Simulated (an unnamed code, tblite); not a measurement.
Forces on Ru(C5H4Me)(CO)2(CHO) (C9H8O3Ru) at its PBE-D4/def2-SVP geometry. Total charge 0; singlet.

In the def2 sets Ru takes a core potential; there is no spin–orbit coupling. The xTB rows come from tblite.

GFN1-xTB (tblite), largest force 2.90 eV/Å:

```xyz
21
positions Å, forces eV/Å
Ru   -0.268    0.490   -0.691   -0.016   -0.709    0.240
C     0.380   -0.450    1.351   -0.651   -0.217   -0.548
C     1.483    0.042    2.240    0.396    0.057    0.427
C    -1.006   -0.121    1.450    0.313   -0.061   -0.339
C    -1.721   -0.873    0.444    0.573    0.345   -0.341
C    -0.781   -1.701   -0.246    0.189    0.493    0.205
C     0.520   -1.421    0.281   -0.325    0.575   -0.257
H     2.442    0.122    1.693   -0.489   -0.074    0.232
H     1.638   -0.667    3.081   -0.131    0.314   -0.430
H     1.246    1.032    2.673    0.061   -0.485   -0.217
H    -1.446    0.591    2.159    0.154   -0.523   -0.200
H    -2.804   -0.848    0.272    0.492   -0.175    0.261
H    -1.001   -2.386   -1.073    0.056    0.131    0.561
H     1.457   -1.891   -0.040   -0.478    0.039    0.331
C     1.205    1.613   -0.905    2.386    1.503   -0.143
O     2.140    2.303   -0.984   -2.146   -1.487    0.151
C    -1.446    1.851   -1.156   -2.021    1.974   -0.664
O    -2.205    2.701   -1.404    1.729   -1.832    0.572
C     0.001   -0.027   -2.672    0.454   -0.866   -0.854
O     0.558   -1.049   -3.014   -0.782    1.418    0.654
H    -0.392    0.687   -3.458    0.236   -0.420    0.359
```

GFN2-xTB (tblite), largest force 1.95 eV/Å:

```
Ru 0.129 -0.398 0.008
C -0.490 -0.120 -0.595
C 0.368 0.034 0.428
C 0.268 -0.086 -0.385
C 0.484 0.458 -0.394
C 0.203 0.500 0.117
C -0.308 0.613 -0.218
H -0.503 -0.065 0.247
H -0.101 0.330 -0.406
H 0.077 -0.510 -0.236
H 0.154 -0.526 -0.169
H 0.385 -0.241 0.309
H 0.026 0.049 0.548
H -0.437 -0.040 0.375
C 1.312 0.919 -0.083
O -1.499 -1.094 0.107
C -1.203 1.258 -0.415
O 1.280 -1.404 0.445
C 0.406 -0.565 -0.395
O -0.720 1.261 0.661
H 0.169 -0.372 0.050
```

r2SCAN-D4/def2-TZVP (unnamed code), largest force 1.49 eV/Å:

```
Ru 0.029 0.136 -0.051
C -0.293 -0.110 -0.177
C 0.231 0.110 0.178
C 0.103 -0.003 -0.022
C 0.000 -0.037 -0.029
C -0.005 0.079 0.006
C 0.002 -0.002 -0.005
H -0.454 -0.047 0.235
H -0.086 0.313 -0.392
H 0.090 -0.460 -0.214
H 0.234 -0.354 -0.392
H 0.581 0.002 0.081
H 0.118 0.401 0.420
H -0.487 0.261 0.159
C 0.975 0.729 -0.073
O -1.194 -0.872 0.093
C -0.796 0.885 -0.282
O 0.972 -1.085 0.320
C 0.184 -0.290 -0.322
O -0.406 0.709 0.177
H 0.203 -0.365 0.288
```

Wall-clock, with 21 atoms in the input: r2SCAN-D4/def2-TZVP single point in the unnamed code, 26 s on 4 threads, on Arm Neoverse V1. The hosts were shared, and the unnamed code was a development build.
